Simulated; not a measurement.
Consider the redistribution: `[F][Zn][C]1=CC1` + `C[SiH2][GeH3]` → `C[SiH2][Zn][F]` + `[GeH3][C]1=CC1`.

Calculated with an electronic-structure code (gas phase, PBE0-D4/def2-TZVP geometries, no zero-point term in ΔE). CCSD(T)/CBS is the MP2 limit (def2-TZVPP, def2-QZVPP) plus CCSD(T) − MP2 in def2-TZVPP, frozen cores. DFT in def2-TZVPP. B3LYP here is the variant with VWN-RPA as its local correlation; programs differ in this. For Ge outer-core shells are correlated without core-valence functions, which leaves a few kJ/mol of doubt a bond. Scalar relativity is left out up to krypton. One conformer a species, not always the lowest.

Question: Is it downhill or uphill in electronic energy at CCSD(T)/CBS, and by how much? (Best estimate.)

Answer: The calculation gave: Nearly level: ΔE = -1.4 kJ/mol.

Question: What do these levels give: r2SCAN-D4, PBE0-D4, ωB97X-V, PBE, r2SCAN, B3LYP, HF/def2-TZVPP, MP2/def2-TZVPP, CCSD/def2-TZVPP, CCSD(T)/def2-TZVPP, MP2/def2-QZVPP, MP2/CBS(def2)? (Best estimate.)

Answer: Computed: r2SCAN-D4 1.1, PBE0-D4 -0.6, ωB97X-V 0.2, PBE -2.1, r2SCAN 1.0, B3LYP -4.0, HF/def2-TZVPP -3.1, MP2/def2-TZVPP 4.7, CCSD/def2-TZVPP 3.7, CCSD(T)/def2-TZVPP 4.4, MP2/def2-QZVPP 0.9, MP2/CBS(def2) -1.2 kJ/mol.

Largest T1 diagnostic among the species: 0.015.

In def2-TZVPP, CCSD(T) changes the Hartree–Fock value by +7.5 kJ/mol (the triples alone add +0.7 kJ/mol) and MP2 by +7.8 kJ/mol.

Wall times of runs on species here (8 to 11 atoms): PBE0-D4/def2-TZVPP single point (4 runs), 1.1 to 2.3 s each; wB97X-V/def2-TZVPP single point (4 runs), 2.5 to 6 s each; PBE0-D4/def2-TZVP relaxation (4 runs), 5 to 53 s each; CCSD(T)/def2-TZVPP single point (2 runs), 69 to 99 s each. They ran on 4 threads of various AMD EPYC, Arm Neoverse and Intel Xeon processors. The hosts were shared with other jobs. The program was a development build.
